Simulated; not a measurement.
Li, 3 electrons, occupied as 1s1.75 2s1 2p0.25 (fractional occupations, a model configuration).

Method: Dirac Kohn-Sham, PBE, spin-unpolarised, spherical densities, point nucleus; open shells are shared between the two j in proportion to 2j + 1; computed with a radial shooting solver on a logarithmic mesh with Libxc functionals.

Energy parts (hartree):
| part | energy |
|---|---|
| total | -6.95899 |
| kinetic | 6.91454 |
| electron-nucleus | -15.78392 |
| Hartree | 3.52403 |
| exchange-correlation | -1.61364 |

Orbitals (lengths in bohr, moments of r in powers of bohr; <r^-3> diverges for s and p1/2; r(max) is where P^2 peaks; r(90%) holds 90 % of the orbital's charge):
orbital       occ.  eigenvalue (hartree)  r(max)   <r^2>  <r^-3>  r(90%)
1s1/2         1.75              -2.13542  0.3548  0.4356       -    1.02
2s1/2            1              -0.13018   2.844   15.00       -    5.59
2p1/2    0.0833333              -0.05611   3.267   23.24       -    7.18
2p3/2     0.166667              -0.05610   3.268   23.24  0.1006    7.18

The highest occupied level is 2p3/2 at -1.527 eV. Summed over all electrons, <r^2> = 21.57 bohr^2, which gives a Langevin (diamagnetic) susceptibility term of -17.1 x 10^-6 cm^3/mol.

Run on one thread of a shared host, so times are rough (Arm Neoverse N1): 0.08 s of CPU time, 0.08 s wall, 14 iterations on 2597 mesh points.
